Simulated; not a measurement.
The mendelevium ion Md35+, configuration [Kr] 4d10 4f14 5s2 5p4 (the NIST ground configuration).

Method: Dirac Kohn-Sham, relativistic LDA (MacDonald-Vosko exchange, VWN5 correlation), spin-unpolarised, spherical densities, finite nucleus; open shells fill j = l - 1/2 first; Fermi nuclear charge, rms radius 5.89 fm (estimated from 0.836 A^(1/3) + 0.57 fm); computed with a radial shooting solver on a logarithmic mesh with Libxc functionals.

Energy parts (hartree):
part                       energy
total                 -35126.4847
kinetic                45444.2387
electron-nucleus      -90198.7080
Hartree                10038.4374
exchange-correlation    -410.4527

Orbitals (lengths in bohr, moments of r in powers of bohr; <r^-3> diverges for s and p1/2; r(max) is where P^2 peaks):
\begin{tabular}{lrrrrrr}
orbital & occ. & eigenvalue (hartree) & <r^-3> & r(max) & <r^2> & <r^4> \\ \hline
1s1/2 & 2 & -5353.786 & - & 0.006827 & 0.0002012 & 1.198e-07 \\
2s1/2 & 2 & -1071.515 & - & 0.04207 & 0.002911 & 0.00001539 \\
2p1/2 & 2 & -1039.785 & - & 0.02911 & 0.001956 & 8.495e-06 \\
2p3/2 & 4 & -817.3505 & 49320 & 0.03923 & 0.003106 & 0.00001901 \\
3s1/2 & 2 & -308.4310 & - & 0.1193 & 0.01885 & 0.0005424 \\
3p1/2 & 2 & -293.6182 & - & 0.1096 & 0.01672 & 0.0004494 \\
3p3/2 & 4 & -240.8644 & 12810 & 0.1294 & 0.02267 & 0.0008038 \\
3d3/2 & 4 & -217.7037 & 2312 & 0.09856 & 0.01676 & 0.0004931 \\
3d5/2 & 6 & -207.5488 & 1678 & 0.1037 & 0.01831 & 0.0005784 \\
4s1/2 & 2 & -111.0426 & - & 0.2631 & 0.08457 & 0.01019 \\
4p1/2 & 2 & -104.0888 & - & 0.2578 & 0.08296 & 0.01003 \\
4p3/2 & 4 & -89.36695 & 3654 & 0.2946 & 0.1071 & 0.01651 \\
4d3/2 & 4 & -78.41201 & 636.5 & 0.2801 & 0.1028 & 0.01595 \\
4d5/2 & 6 & -75.75471 & 448.9 & 0.2901 & 0.1098 & 0.01811 \\
4f5/2 & 6 & -61.31608 & 119.4 & 0.2394 & 0.09574 & 0.01531 \\
4f7/2 & 8 & -60.54965 & 110.4 & 0.2436 & 0.09878 & 0.01622 \\
5s1/2 & 2 & -52.83743 & - & 0.5171 & 0.3036 & 0.1248 \\
5p1/2 & 2 & -49.74443 & - & 0.5229 & 0.3133 & 0.1341 \\
5p3/2 & 2 & -44.92939 & 1241 & 0.5825 & 0.3813 & 0.1972 \\
\end{tabular}

The highest occupied level is 5p3/2 at -1222.6 eV. The electron density at the nucleus is 1.302e+07 e/bohr^3. The density falls to 0.001 e/bohr^3 at r = 1.28 bohr.

Timing: the run behind this took 0.12 s of wall time on one thread (processor not recorded).
